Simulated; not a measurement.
The numbers below are computed, except where a source is named.
The fermium ion Fm98+, configuration [He] (the NIST ground configuration). Code: a radial shooting solver on a logarithmic mesh with Libxc functionals. Model: scalar-relativistic Kohn-Sham, BLYP, spin-polarised, spherical densities, finite nucleus; Fermi nuclear charge, rms radius 5.89 fm (estimated from 0.836 A^(1/3) + 0.57 fm).

Radial electron density D(r) = 4 pi r^2 rho(r):

r (bohr)   D(r) (e/bohr)
0.0005785          14.69
0.0006681          17.64
0.0007777          21.32
0.0008982          25.43
0.001037           30.19
0.001198           35.68
0.001395           42.32
0.001611           49.45
0.00186            57.37
0.002148           66.05
0.002481           75.36
0.002888           85.64
0.003336           95.48
0.003852           105.0
0.004449           113.6
0.005179           121.1
0.005981           125.8
0.006908           127.5
0.007978           125.6
0.009213           119.7
0.01073            109.2
0.01239            95.62
0.01431            79.59
0.01652            62.45
0.01923            44.90
0.02221            30.28
0.02565            18.64
0.02963            10.32
0.03421            5.060
0.03983            2.045
0.046             0.7327

D(r) has 1 maximum, at r = 0.00691 bohr.

Time and hardware: the calculation behind this took 0.07 s of wall time on one thread (processor not recorded).
